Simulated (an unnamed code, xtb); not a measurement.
**C2H11BN2Si: 9 structures ranked**

9 gas-phase structures of C2H11BN2Si, from a drawn sample of its isomers (lower ones may exist). Each was relaxed with GFN2-xTB; where two conformers were screened, the lower at r2SCAN-D4/def2-SVP is listed:

A. `BN[Si@H](N)CC`, a singlet
B. `CN[SiH2]CBN`, a singlet
C. `CNB([SiH3])NC`, a singlet
D. `BNC[Si@H](C)N`, a singlet
E. `CB(C)N[SiH2]N`, a singlet
F. `CC[SiH2]NBN`, a singlet
G. `BN[SiH2]N(C)C`, a singlet
H. `NB(N)CC[SiH3]`, a singlet
I. `BN(CC)[SiH2]N`, a singlet

Question: Which do you expect lowest at r2SCAN-D4/def2-SVP, and how would the others follow?

Answer: Calculated order at r2SCAN-D4/def2-SVP: F (0.000), E (0.019), H (0.478), A (0.648), B (1.113), I (1.163), D (1.322), C (1.441), G (1.526) eV. Less than 1 kcal/mol parts F and E, so the order within that pair means little. CCSD(T)/def2-SVP + ΔMP2/def2-TZVPP after further relaxation puts E lowest instead.

Energies above the lowest of each column, in eV; the last columns are at PBE0-D3(BJ)/def2-SVP geometries and were run for some of them only (a dash: not run or not comparable):

| structure | GFN2-xTB | HF/STO-3G | r2SCAN-D4/def2-SVP | PBE0-D3(BJ)/def2-SVP | CCSD(T)/def2-SVP + ΔMP2/def2-TZVPP |
| --- | --- | --- | --- | --- | --- |
| F | 0.050 | 0.000 | 0.000 | 0.000 | 0.104 |
| E | 0.241 | 0.358 | 0.019 | 0.062 | 0.000 |
| H | 1.074 | 0.728 | 0.478 | 0.497 | 0.756 |
| A | 0.357 | 0.706 | 0.648 | 0.586 | – |
| B | 1.076 | 1.424 | 1.113 | – | – |
| I | 0.048 | 1.175 | 1.163 | – | – |
| D | 1.156 | 1.430 | 1.322 | – | – |
| C | 1.165 | 1.357 | 1.441 | – | – |
| G | 0.000 | 1.282 | 1.526 | – | – |

CCSD(T)/def2-SVP + ΔMP2/def2-TZVPP puts E lowest of those it was run on; GFN2-xTB picks G, HF/STO-3G picks F, r2SCAN-D4/def2-SVP picks F, PBE0-D3(BJ)/def2-SVP picks F. CCSD(T)/def2-SVP + ΔMP2/def2-TZVPP orders those it was run on as E (0.000), F (0.104), H (0.756) eV. Flexible structures stand in one conformer each, not always the lowest. E keeps a small imaginary mode. Frequencies (GFN2-xTB) were run for E, F, H alone. The ΔMP2 step shifts differences by up to 0.288 eV, which makes them less sure. ΔMP2 is the change of the MP2 energy from the smaller to the larger basis.

Over these structures GFN2-xTB departs from r2SCAN-D4/def2-SVP by 0.463 eV on average once a common shift is removed. The r2SCAN-D4/def2-SVP energy: about 0.86 s on a shared host (unnamed code, xtb 6.7.1).

Hardware for the timed runs behind this: 4 threads of Intel Xeon 6975P-C (Granite Rapids). The machines were shared with other jobs. The unnamed code was a development build.
